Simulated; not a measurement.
Input file:

```yaml
crystal:
  periodic: [false, false, false]
  atoms:
    - { symbol: "N", position_ang: [0.1712, 0.8201, 1.6965] }
    - { symbol: C, position_ang: [-0.4834, -0.4417, 1.4378] }
    - { symbol: Al, position_ang: [-0.3445, -0.9168, -0.5063] }
    - { symbol: O, position_ang: [-0.7359, -0.6789, -2.2532] }
    - { symbol: Si, position_ang: [0.8207, -0.1314, -2.3746] }
    - { symbol: H, position_ang: [0.0905, 1.0551, 2.7139] }
    - { symbol: H, position_ang: [-0.4579, 1.595, 1.2462] }
    - { symbol: H, position_ang: [-1.5152, -0.4122, 1.7194] }
    - { symbol: H, position_ang: [0.0537, -1.1966, 2.075] }
    - { symbol: H, position_ang: [0.8271, 1.3166, -2.6334] }
    - { symbol: H, position_ang: [-0.12656, -2.2787, 0.17878] }
basis:
  gaussian: { orbitals: def2-SVP }
hamiltonian:
  xc: r2scan
  dispersion: d4
relax:
  f_tol: 0.02
  max_steps: 50
output:
  orbitals: {}
```

Launched with:

```bash
$ dft run input.yaml --threads 2 --pin off --max-ram 3072MiB --backend cpu --events-out ev --progress --plain --runs-dir out
```

Hardware: 2 threads of Intel(R) Xeon(R) Platinum 8488C (Sapphire Rapids), with other jobs on the host.

Question: Roughly how long does this run take, and how much memory?

Answer: 73 s, with a peak of 0.22 GiB, for 25 ionic steps.
